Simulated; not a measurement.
Reactions of CH$_{3}$FO$_{2}$SW, SMILES `C[O][W](=[O])([F])=[S]`.

Program: an electronic-structure code. Geometries: PBE0-D4/def2-TZVP. ΔE: electronic, gas phase. CCSD(T)/CBS is the MP2 limit (def2-TZVPP, def2-QZVPP) plus CCSD(T) − MP2 in def2-TZVPP, frozen cores. This one scheme is used for every species. DFT in def2-TZVPP. Triplets are unrestricted, without spin–orbit coupling. def2 core potentials past Kr. For W outer-core shells are correlated without core-valence functions, which leaves a few kJ/mol of doubt a bond. One conformer a species, not always the lowest.

| reaction | PBE-D4 (kcal/mol) | HF/CBS(def2) (kcal/mol) | ωB97X-V (kcal/mol) |
| --- | --- | --- | --- |
| `C[O][W](=[O])([F])=[S]` + HCl → `[O]=[W]([F])(=[S])[Cl]` + CH₃OH | -0.8 | 0.7 | 1.0 |
| `C[O][W](=[O])([F])=[S]` + `N=CC=O` → `CC(=N)C=O` + `[O]=[W]([OH])([F])=[S]` | -15.9 | -13.1 | -15.5 |
| `C[O][W](=[O])([F])=[S]` + NH₃ → `[NH2][W](=[O])([F])=[S]` + CH₃OH | 8.4 | 8.3 | 8.5 |
| `C[O][W](=[O])([F])=[S]` → `[CH2]` (triplet) + `[O]=[W]([OH])([F])=[S]` | 96.4 | 61.9 | 97.6 |
| `C[O][W](=[O])([F])=[S]` + CH₄ → `[CH3][W](=[O])([F])=[S]` + CH₃OH | 30.8 | 30.9 | 31.1 |
| `C[O][W](=[O])([F])=[S]` + `NC(F)S` → `CSC(N)F` + `[O]=[W]([OH])([F])=[S]` | -11.7 | -8.6 | -11.6 |
| `C[O][W](=[O])([F])=[S]` + NH₃ → `C[O][W]([NH2])(=[O])=[S]` + H–F | 12.8 | 14.0 | 13.3 |
| `C[O][W](=[O])([F])=[S]` + H₂O → `[O]=[W]([OH])([F])=[S]` + CH₃OH | 3.8 | 3.0 | 3.4 |
| `C[O][W](=[O])([F])=[S]` + H–F → `[O]=[W]([F])([F])=[S]` + CH₃OH | -0.4 | -0.9 | -0.6 |

Give the CCSD(T)/CBS values in the same order. (Estimate.)

Computed: -0.8, -15.8, 7.9, 94.5, 29.1, -12.2, 9.8, 4.9, 2.4 kcal/mol.

Largest T1 diagnostic: 0.023, for `[CH3][W](=[O])([F])=[S]`.

Wall times of runs on species here (2 to 11 atoms): PBE-D4/def2-TZVPP single point (18 runs), 0.2 to 8 s each on 2 to 4 threads, plus one NVIDIA H100 GPU for one of the runs; PBE0-D4/def2-TZVP vibrational analysis (16 runs), 0.8 s to 3.5 min each on 2 to 4 threads, plus one NVIDIA H100 GPU for one of the runs. They ran on various AMD EPYC, Arm Neoverse and Intel Xeon processors (where recorded). Some hosts and some GPUs were shared, and the program was a development build.
